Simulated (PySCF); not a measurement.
# How methods differ on the ionisation energy of Ds⁹⁷⁺

Ds⁹⁷⁺ [Ne] 3s2 3p1 [3p1/2^1, M_J = 1/2] → Ds⁹⁸⁺ [Ne] 3s2, as a difference of total energies. Computed with PySCF 2.14 in an even-tempered Gaussian basis (17 s from 48 bohr⁻², ratio 2.4; 15 p from 63 bohr⁻², ratio 2.4; 4 d from 200 bohr⁻², ratio 2.6; 4 f from 300 bohr⁻², ratio 2.6), with the two-component X2C-1e Hamiltonian. Correlated levels: 1s2 frozen; the 44 highest virtual spinors dropped. "Screened" scales the spin-orbit matrix elements by Boettger's factors to mimic the two-electron term; Breit and QED terms are absent.

```json
{"method": "GHF (spin-free)", "ionisation energy (eV)": "16555.5"}
{"method": "GMP2 (spin-free)", "ionisation energy (eV)": "16556.4"}
{"method": "GHF (screened spin-orbit)", "ionisation energy (eV)": "18659.9"}
{"method": "GMP2 (screened spin-orbit)", "ionisation energy (eV)": "18659.4"}
```

Breit and QED terms and the two-electron picture change are absent.

The spin-free rows lack the spin-orbit shift.

For comparison: 18600 ± 400 eV (theoretical estimate listed by NIST; NIST Atomic Spectra Database, ionization energies).
